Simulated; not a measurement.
Input file for `N#CS[SiH3]`:

```yaml
crystal:
  periodic: [false, false, false]
  atoms:
    - {symbol: N, position_ang: [1.007047, -2.458382, 0.773949]}
    - {symbol: C, position_ang: [0.878595, -1.326601, 0.967688]}
    - {symbol: S, position_ang: [0.707249, 0.318994, 1.275126]}
    - {symbol: Si, position_ang: [-0.456708, 0.760482, -0.504229]}
    - {symbol: H, position_ang: [-1.717105, -0.012481, -0.466820]}
    - {symbol: H, position_ang: [-0.701529, 2.216491, -0.387193]}
    - {symbol: H, position_ang: [0.343651, 0.433497, -1.704220]}
basis:
  gaussian: {orbitals: def2-TZVPP}
correlation: {method: ccsd_t}
output: {orbitals: {seedname: orbitals}}
```

```sh
$ dft run in.yaml --threads 2 --pin off --events-out ev --progress --plain --max-ram 4352MiB
```

Output of the program, abridged:

```
Functional definition: HF
  name "HF"
  cite "Fock, Z. Phys. 61, 126 (1930) doi:10.1007/BF01340294"
  parent pbe
  exchange = exact_x
  correlation = 0
1105 factors; integrals over basis functions are off by at most 1.2e-3 eV
mean field evaluation 1: about -21236.4903 eV, gradient 3.7e1 eV
mean field evaluation 2: about -21236.8101 eV, gradient 3.7e1 eV
mean field evaluation 4: about -21240.7512 eV, gradient 4.4e0 eV
mean field evaluation 8: about -21240.8627 eV, gradient 4.9e-1 eV
mean field evaluation 16: about -21240.8646 eV, gradient 1.7e-6 eV
mean field -21240.86457568 eV, -780.5873755812 hartree, gradient 1.7e-6 eV, S^2 0.000000; 0 other end points of the search recorded, 0 dependent functions left out
12 core orbitals not correlated: weight in the atoms' cores, before any rotation towards them, 1.000 or more for the frozen orbitals, at most 0.000 for the correlated occupied ones
reference -21240.86457568 eV, -780.5873755812 hartree; 11, 11 occupied and 165, 165 virtual orbitals, 1105 factors
second order -17.29281118 eV of doubles, -0.00000000 eV of singles
cycle   1  -17.44012875 eV  change   -1.5e-1 eV  update   1.1e-1
cycle   2  -18.03937316 eV  change   -6.0e-1 eV  update   3.6e-2
cycle   3  -18.16552428 eV  change   -1.3e-1 eV  update   1.7e-2
cycle   4  -18.15987074 eV  change    5.7e-3 eV  update   4.4e-3
cycle   5  -18.16197572 eV  change   -2.1e-3 eV  update   2.1e-3
cycle   6  -18.16228871 eV  change   -3.1e-4 eV  update   4.6e-4
cycle   7  -18.16220996 eV  change    7.9e-5 eV  update   2.0e-4
cycle   8  -18.16226317 eV  change   -5.3e-5 eV  update   6.7e-5
cycle   9  -18.16226306 eV  change    1.1e-7 eV  update   2.7e-5
perturbative correction -0.91754508 eV, -0.0337191598 hartree
Total energy: -21259.94438382 eV, -781.2885455975 hartree
```

Run time 26 s (2 threads of an Intel Xeon Platinum 8488C on a shared host); peak host memory 1.9 GiB.

Correlation energy per correlated electron: -0.867 eV. T1 diagnostic: 0.0139.
